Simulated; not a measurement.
Isolated molecules relaxed with PBE0-D4/def2-TZVP; ΔE leaves out vibrations. CCSD(T)/CBS adds triple-zeta CCSD(T) − MP2 to the extrapolated MP2 energy (def2 sets, frozen cores). DFT in def2-TZVPP. For Ge outer-core shells are correlated without core-valence functions, which leaves a few kJ/mol of doubt a bond. Scalar relativity is left out up to krypton. One conformer a species, not always the lowest.

Reaction (redistribution): `O[SiH](Cl)[O][GeH3]` + `C=C[SiH](C)O` → `C=C[Si@H](O)[Si@@H](O)Cl` + `C[O][GeH3]`

`O[SiH](Cl)[O][GeH3]`:

Z-matrix (Å, degrees):
```
Si
Cl 1 2.063
O 1 1.606 2 111.3
O 1 1.634 2 107.8 3 119.3
H 1 1.472 2 107.1 3 -119.0
Ge 3 1.788 1 133.2 2 71.8
H 4 0.958 1 118.1 2 31.8
H 6 1.532 3 105.2 1 -145.2
H 6 1.533 3 107.1 1 95.6
H 6 1.535 3 108.6 1 -25.3
```

`C=C[SiH](C)O`:

```xyz
13

C    -1.891   -0.994   -0.734
C    -1.170    0.115   -0.585
Si    0.681    0.106   -0.386
C     1.158    1.179    1.064
O     1.233   -1.443   -0.223
H    -2.972   -0.977   -0.840
H    -1.422   -1.973   -0.766
H    -1.698    1.069   -0.571
H     1.336    0.610   -1.621
H     0.820    2.207    0.905
H     2.243    1.198    1.195
H     0.705    0.821    1.992
H     0.977   -1.917    0.570
```

`C=C[Si@H](O)[Si@@H](O)Cl`:

Z-matrix (Å, degrees):
```
Si
C 1 1.852
Si 1 2.349 2 111.3
O 1 1.654 2 106.9 3 120.2
H 1 1.493 2 110.9 3 -119.7
C 2 1.330 1 123.9 3 15.1
H 2 1.090 1 117.9 3 -166.2
O 3 1.645 1 105.0 2 168.5
Cl 3 2.073 1 110.2 2 -72.5
H 3 1.488 1 116.5 2 45.9
H 4 0.959 1 116.8 2 177.0
H 6 1.086 2 122.1 1 178.2
H 6 1.087 2 122.3 1 -1.2
H 8 0.959 3 118.4 1 -177.3
```

`C[O][GeH3]`:

Z-matrix (Å, degrees):
```
C
O 1 1.406
H 1 1.099 2 112.2
H 1 1.093 2 108.1 3 119.0
H 1 1.099 2 112.2 3 -122.0
Ge 2 1.779 1 117.8 3 61.0
H 6 1.542 2 108.9 1 -59.8
H 6 1.531 2 104.9 1 -180.0
H 6 1.542 2 108.9 1 59.9
```

```tsv
species	PBE-D4 energy (Eh)
`O[SiH](Cl)[O][GeH3]`	-2979.60313
`C=C[SiH](C)O`	-483.58495
`C=C[Si@H](O)[Si@@H](O)Cl`	-1269.57739
`C[O][GeH3]`	-2193.52658
```

(1) Work out ΔE.

Largest T1 diagnostic among the species: 0.012.

Results:

(1) ΔE = (-1269.57739) + (-2193.52658) − (-2979.60313) − (-483.58495) = 0.08411 Eh = +220.8 kJ/mol. CCSD(T)/CBS gives +253.6 kJ/mol.

From PBE to PBE0 (25 % exact exchange), in def2-TZVPP and without D4, ΔE moves by +13.7 kJ/mol.

Wall-clock times of runs on species here (9 to 14 atoms): PBE-D4/def2-TZVPP single point (4 runs), 1.5 to 4.2 s each on 2 to 4 threads, plus one NVIDIA H100 GPU for one of the runs; PBE0-D4/def2-TZVPP single point (4 runs), 1.7 to 5.5 s each on 2 to 4 threads, plus one NVIDIA H100 GPU for one of the runs; CCSD(T)/def2-TZVPP single point (4 runs), 8 s to 5.8 min each on 2 to 4 threads, plus one NVIDIA H100 GPU for one of the runs; PBE0-D4/def2-TZVP vibrational analysis (2 runs), 64 s to 5.1 min each on 2 to 4 threads. They ran on AMD EPYC 7R13 or Arm Neoverse V2 (where recorded). Some hosts and some GPUs were shared, and the program was a development build.
